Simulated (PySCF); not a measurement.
Ground-state electric properties of a mixed set of molecules.

All values: wB97X-D/def2-SVPD (PySCF) at GFN2-xTB geometries, gas phase, one conformer each. Core orbitals are frozen in the response; Δα² is half the sum of the squared differences of the principal polarisabilities.

(1) Rank by HOMO–LUMO gap, highest first.
A. `C[C@@H]1C[SiH2][C@H]1F`
B. `N[C@@H]1[C@H]2C[C@@H]12`
C. `C1[C@@H](F)CC[SiH2]1`
D. `C=C/C=N/N`
E. `N[C@H]1[C@H]2C[C@@H]12`

(2) Rank by dipole moment, lowest first.
A. `[NH2:1][C@H:2]1[C@H:3]2[CH2:4][C@@H:5]12` with H–N1–C2–C3 -155° and 85°
B. `[F:1][C@H:2]1[CH2:3][CH2:4][SiH2:5][CH2:6]1` with F1–C2–C3–C4 173°, C2–C3–C4–Si5 -38°, C3–C4–Si5–C6 14°, C4–Si5–C6–C2 13°
C. `[CH3:1][C@@H:2]1[CH2:3][SiH2:4][C@H:5]1[F:6]` with C1–C2–C3–Si4 -136°, C2–C3–Si4–C5 11°, C3–Si4–C5–F6 -128°, C1–C2–C5–Si4 136°

Answers

(1) C (12.36 eV), E (11.57 eV), A (11.33 eV), B (11.21 eV), D (8.91 eV).

(2) A (1.37 D), B (1.83 D), C (2.00 D).

All values together:

| SMILES | formula | μ (D) | HOMO (eV) | LUMO (eV) | α (Å³) | Δα (Å³) | electrons | α per electron (Å³) |
| --- | --- | --- | --- | --- | --- | --- | --- | --- |
| C[C@@H]1C[SiH2][C@@H]1F | C4H9FSi | 1.92 | -9.58 | 1.74 | 10.72 | 2.17 | 56 | 0.191 |
| N[C@@H]1[C@H]2C[C@@H]12 | C4H7N | 1.47 | -8.59 | 2.62 | 7.75 | 1.97 | 38 | 0.204 |
| N[C@H]1[C@H]2C[C@@H]12 | C4H7N | 1.37 | -8.96 | 2.61 | 7.64 | 1.17 | 38 | 0.201 |
| F[C@H]1CC[SiH2]C1 | C4H9FSi | 1.83 | -10.32 | 2.04 | 10.57 | 2.04 | 56 | 0.189 |
| C=C/C=N/N | C3H6N2 | 1.99 | -7.93 | 0.98 | 9.44 | 9.29 | 38 | 0.248 |
| C[C@@H]1C[SiH2][C@H]1F | C4H9FSi | 2.00 | -9.57 | 1.76 | 10.81 | 2.81 | 56 | 0.193 |

Conformers: `[CH3:1][C@@H:2]1[CH2:3][SiH2:4][C@@H:5]1[F:6]` with C1–C2–C3–Si4 -101°, C2–C3–Si4–C5 -13°, C3–Si4–C5–F6 132°, C1–C2–C5–Si4 101°; `[NH2:1][C@@H:2]1[C@H:3]2[CH2:4][C@@H:5]12` with H–N1–C2–C3 -90° and 31°; `[NH2:1][C@H:2]1[C@H:3]2[CH2:4][C@@H:5]12` with H–N1–C2–C3 -155° and 85°; `[F:1][C@H:2]1[CH2:3][CH2:4][SiH2:5][CH2:6]1` with F1–C2–C3–C4 173°, C2–C3–C4–Si5 -38°, C3–C4–Si5–C6 14°, C4–Si5–C6–C2 13°; `[CH2:1]=[CH:2]/[CH:3]=[N:4]/[NH2:5]` with C1–C2–C3–N4 179°, C3–N4–N5–H 17° and 158°; `[CH3:1][C@@H:2]1[CH2:3][SiH2:4][C@H:5]1[F:6]` with C1–C2–C3–Si4 -136°, C2–C3–Si4–C5 11°, C3–Si4–C5–F6 -128°, C1–C2–C5–Si4 136°.

Problem. How closely does the mean polarisability follow the number of electrons in this set?

Solution. The correlation coefficient is 0.90; α per electron runs from 0.189 to 0.248 Å³.

Time and hardware: 6 timed runs behind this (TDDFT wB97X-D/def2-SVPD; inputs of 11 to 15 atoms) took 12 to 60 s of wall time each (median 34 s), on one thread of various Arm Neoverse processors (where recorded). Some hosts were shared, so the times are rough.
